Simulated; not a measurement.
B₂H₄SSi. Total charge 0; spin multiplicity 1. The bonds changed during the relaxation, so this is another structure than the one it started from.

```xyz
8

S     0.471   -0.025   -1.595
Si    0.775   -0.842    0.437
B    -0.494    0.800   -0.153
B     0.379    0.824    1.199
H    -0.484   -0.824   -2.141
H     0.583   -2.320    0.375
H    -1.613    1.119   -0.419
H     0.382    1.268    2.297
```

List the harmonic frequencies (cm⁻¹, unscaled) at PBE0-D4/def2-TZVP. (Best estimate.)

The program gave: 241, 323, 392, 428, 590, 624, 649, 677, 728, 752, 776, 862, 892, 1069, 2180, 2557, 2640, 2727.

Is this a minimum?

Yes, all 18 modes are real.

Give the ideal-gas thermochemistry at 298.15 K and 1 bar (rigid rotor, harmonic oscillator; point group C1, symmetry number 1).

Zero-point energy 114.3 kJ/mol; H(298) − E = 130.7 kJ/mol; entropy 302.6 J/(mol·K), of which translation 164.4, rotation 106.2, vibration 32.0; G(298) − E = 40.5 kJ/mol.

And at 400, 500, 600, 800 and 1000 K?


```csv
T (K),H − E (kJ/mol),S (J/mol/K),G − E (kJ/mol)
400,141.0,332.0,8.2
500,152.6,357.8,-26.3
600,165.2,380.8,-63.3
800,192.8,420.4,-143.5
1000,222.6,453.6,-231.0
```

Rotational constants (cm⁻¹)?

0.2814, 0.1508, 0.1073.

Wall times of runs on this molecule (8 atoms): PBE0-D4/def2-TZVP relaxation, 40 s; PBE0-D4/def2-TZVP vibrational analysis, 2 min. They ran on 2 threads of Arm Neoverse V1. The hosts were shared with other jobs. The program was a development build.
